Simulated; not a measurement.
Input (B3LYP-D3(BJ)/def2-TZVP):

Input:
```yaml
crystal:
  periodic: [false, false, false]
  atoms:
    - {symbol: B, position_ang: [-0.01141746, 0.00701700, 0.00829475]}
    - {symbol: H, position_ang: [-1.20635353, -0.12599774, -0.26964166]}
    - {symbol: H, position_ang: [0.45841354, -0.55919490, 0.99830077]}
    - {symbol: H, position_ang: [0.71803161, 0.68798694, -0.71747349]}
basis:
  gaussian:
    orbitals: def2-TZVP
hamiltonian:
  xc: b3lyp
  dispersion: d3bj
total_charge: -1
magnetization: {spin_polarized: true, initial_magnetization: 1}
relax: {f_tol: 0.002, max_steps: 150}
```

End of the output:

```
relax step   3: F+E_penalty+E_count = -724.37226698 eV  Δ(F+E_penalty+E_count) = -1.531e-3 eV  max|allowed force component| = 4.748e-3 eV/Å  Δτ_max = 0.0071 Å  (27 SCF iters, accepted)
these checks for a lower state are left out or cut short: starts, cluster_reference, orbital_swaps, neighbouring_geometries, increment
integrals: 0.00 GiB planned
301 factors; their error is unknown
mean field: 0.10 GiB planned
mean field evaluation 32: about -724.3340 eV, gradient 2.7e-5 eV
mean field -724.33401350 eV, -26.6187840250 hartree, gradient 2.7e-5 eV, S^2 0.752617; 0 other end points of the search recorded, 0 dependent functions left out
the calculation of the forces begins
reference -724.33423134 eV, -26.6187920304 hartree; 5, 4 occupied and 44, 45 virtual orbitals, 301 factors
relax step   4: F+E_penalty+E_count = -724.37227221 eV  Δ(F+E_penalty+E_count) = -5.234e-6 eV  max|allowed force component| = 2.959e-3 eV/Å  Δτ_max = 0.0014 Å  (20 SCF iters, accepted)
these checks for a lower state are left out or cut short: starts, cluster_reference, orbital_swaps, neighbouring_geometries, increment
integrals: 0.00 GiB planned
301 factors; their error is unknown
mean field: 0.10 GiB planned
mean field -724.33401552 eV, -26.6187840993 hartree, gradient 1.8e-5 eV, S^2 0.752616; 0 other end points of the search recorded, 0 dependent functions left out
the calculation of the forces begins
reference -724.33423335 eV, -26.6187921044 hartree; 5, 4 occupied and 44, 45 virtual orbitals, 301 factors
relax step   5: F+E_penalty+E_count = -724.37227400 eV  Δ(F+E_penalty+E_count) = -1.780e-6 eV  max|allowed force component| = 7.581e-5 eV/Å  Δτ_max = 0.0010 Å  (20 SCF iters, accepted)
integrals: 0.00 GiB planned
301 factors; their error is unknown
mean field: 0.10 GiB planned
mean field -724.33401552 eV, -26.6187840993 hartree, gradient 1.8e-5 eV, S^2 0.752616; 1 other end points of the search recorded, 0 dependent functions left out
the calculation of the forces begins
reference -724.33423335 eV, -26.6187921044 hartree; 5, 4 occupied and 44, 45 virtual orbitals, 301 factors
Total energy: -724.37249182 eV, -26.6201980772 hartree
Atom 0 at    -0.010352     0.002511     0.004909 Å, force     0.000014    -0.000076    -0.000067 eV/Å
Atom 1 at    -1.184645    -0.122172    -0.263446 Å, force     0.000003     0.000026     0.000024 eV/Å
Atom 2 at     0.449400    -0.547335     0.981038 Å, force    -0.000007     0.000029     0.000016 eV/Å
Atom 3 at     0.704272     0.676808    -0.703021 Å, force    -0.000009     0.000021     0.000027 eV/Å
Dipole moment:     0.000015    -0.000059    -0.000040 e Å
```
